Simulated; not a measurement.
Reactions of `CC=N[SiH2]Cl`.

Gas-phase electronic energies from the program, PBE0-D4/def2-TZVP geometries. CBS: MP2 limit from def2 TZ/QZ plus the TZ coupled-cluster correction, frozen cores. This one scheme is used for every species. Double bonds are as drawn, so ΔE can hold a change between cis and trans. Elements past krypton have def2 core potentials. For Ge, W outer-core shells are correlated without core-valence functions, which leaves a few kJ/mol of doubt a bond. Scalar relativity is left out up to krypton. One conformer a species, not always the lowest.

Q: Order these by ΔE at CCSD(T)/CBS, lowest first. (Best estimate.)
A. `C/C=N\[SiH2]Cl` + `[OH][Ge][Cl]` → `C[O][Ge][Cl]` + `C=N[SiH2]Cl`
B. `C/C=N\[SiH2]Cl` + `[NH2][W]([OH])(=[S])=[S]` → `C[O][W]([NH2])(=[S])=[S]` + `C=N[SiH2]Cl`
C. `C/C=N\[SiH2]Cl` + CH₃OH → `CO[SiH2]Cl` + `CC=N`
D. `C/C=N\[SiH2]Cl` + `CNC(C)C` → `CC(C)N(C)[SiH2]Cl` + `CC=N`

A: C (-59.1 kJ/mol), D (-20.6 kJ/mol), B (+62.3 kJ/mol), A (+73.2 kJ/mol).

Largest T1 diagnostic: 0.022, for `[NH2][W]([OH])(=[S])=[S]`.

Wall times of runs on species here: PBE0-D4/def2-TZVP vibrational analysis (9 runs), 29 s to 3.5 min each. They ran on 2 to 8 threads of Arm Neoverse V1 (where recorded). Some shared hosts; development build.
